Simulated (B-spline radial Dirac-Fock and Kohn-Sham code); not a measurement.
The L3-M45M45 Auger spectrum of Fm⁶³⁺

System: the Fm⁶³⁺ ion in the configuration [Kr] 4d1.

These are calculated numbers from a B-spline atomic structure program; the model is Dirac-Fock ΔSCF + Breit + QED. The two-hole levels come from diagonalising the Coulomb interaction among the jj configurations; intensities are independent-particle Coulomb rates. Kinetic energies are from the vacuum level. Correlation energy is missing from these numbers. Open outer shells are spectators and are not coupled to the holes.

```
kinetic energy (eV)  J  leading jj holes (weight)  leading LS term (weight)  intensity (%)
             7586.3  0                M4M4 (1.00)                ³P0 (0.56)            0.5
             7621.1  2                M4M4 (1.00)                ³F2 (0.65)            2.7
             7882.8  4                M4M5 (1.00)                ¹G4 (0.83)           47.1
             7883.9  1                M4M5 (1.00)                ³P1 (1.00)            0.4
             7890.5  2                M4M5 (1.00)                ³P2 (0.51)            6.1
             7904.8  3                M4M5 (1.00)                ³F3 (1.00)            8.1
             8133.3  0                M5M5 (1.00)                ¹S0 (0.56)            1.5
             8163.4  2                M5M5 (1.00)                ¹D2 (0.48)            7.7
             8175.8  4                M5M5 (1.00)                ³F4 (0.83)           25.9
```

The strongest line, by its leading LS label ¹G4, lies at 7882.8 eV. The mean weight of the leading component is 1.00 in jj and 0.71 in LS coupling, so jj labels describe these levels better.
